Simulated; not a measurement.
## Worked example: the barrier

An elementary step of CH6ClFSi, closed shell (CH₅ClSi ([CH3][SiH2][Cl]) + HF → SiH₂ClF ([F][SiH2][Cl]) + CH₄; bonds formed: Si1–F7, C2–H6; bonds broken: Si1–C2, H6–F7). “Start” is the structure reached by relaxing down from the saddle towards the reactants; PBE0-D4/def2-TZVP structures. The saddle:

| atom | x (Å) | y (Å) | z (Å) |
| --- | --- | --- | --- |
| Si1 | -0.4685 | -0.8641 | -0.2054 |
| C2 | 0.4398 | 1.0001 | 0.0764 |
| H3 | 0.3803 | -1.9112 | -0.7915 |
| H4 | -1.7146 | -1.0920 | 0.5397 |
| Cl5 | -1.3377 | -0.1564 | -2.0086 |
| H6 | 0.5915 | 0.0263 | 0.9145 |
| F7 | 0.4767 | -1.1030 | 1.4290 |
| H8 | 1.0983 | 1.4300 | 0.8509 |
| H9 | -0.4552 | 1.6175 | 0.0551 |
| H10 | 0.9893 | 1.0528 | -0.8604 |

Program: an electronic-structure code. Basis: def2-TZVPP and def2-QZVPP. Cores are frozen in the correlated methods.

Energies in eV:

| quantity | saddle | start |
| --- | --- | --- |
| Hartree–Fock, triple zeta (X = 3) | -24198.91943 | -24201.22565 |
| Hartree–Fock, quadruple zeta (X = 4) | -24199.70162 | -24202.00265 |
| MP2 correlation, X = 3 | -21.70442 | -20.97165 |
| MP2 correlation, X = 4 | -23.54319 | -22.79293 |
| CCSD(T) correlation, X = 3 | -23.69164 | -23.04595 |

(1) Work out the barrier at the basis limit: extrapolate Hartree–Fock as E(X) = E∞ + A exp(−7.88 √X) and the MP2 correlation as E(X) = E∞ + B X^−2.97 (the exponents that Neese and Valeev fitted for def2-TZVPP and QZVPP), then add CCSD(T) − MP2 in triple zeta.

The T1 diagnostic stays at or below 0.011.

## Answers

(1) Each step is linear, so take the differences first (saddle − start): Hartree–Fock 2.30622 (X = 3) and 2.30103 (X = 4); MP2 correlation -0.73277 and -0.75026; CCSD(T) correlation -0.64569.
Two points give E∞ = E(4) + w [E(4) − E(3)], with w = 1/(exp(7.88 (2 − √3)) − 1) = 0.1377 for Hartree–Fock and w = 1/((4/3)^2.97 − 1) = 0.7407 for the correlation.
Hartree–Fock: 2.30103 + 0.1377 × (-0.00519) = 2.3003 eV.
MP2 correlation: -0.75026 + 0.7407 × (-0.01749) = -0.7632 eV.
CCSD(T) − MP2: -0.64569 − (-0.73277) = 0.0871 eV.
Sum: 2.3003 + (-0.7632) + 0.0871 = 1.6242 eV, or 37.45 kcal/mol. Plain CCSD(T) in triple zeta gives 1.6605 eV, so the larger basis shifts the result by -0.0363 eV.

Labels in which every atom is bracketed show which atoms are joined, not bond orders.

For scale, one of the runs: CCSD(T)/def2-TZVPP, 230 basis functions, launched by `dft run in.yaml --threads 4 --pin off --events-out ev --progress --plain --max-ram 9574MiB`. Hardware: 4 CPU threads of an AMD EPYC, shared host. Wall time 2.3 min; peak host memory 3.8 GiB.
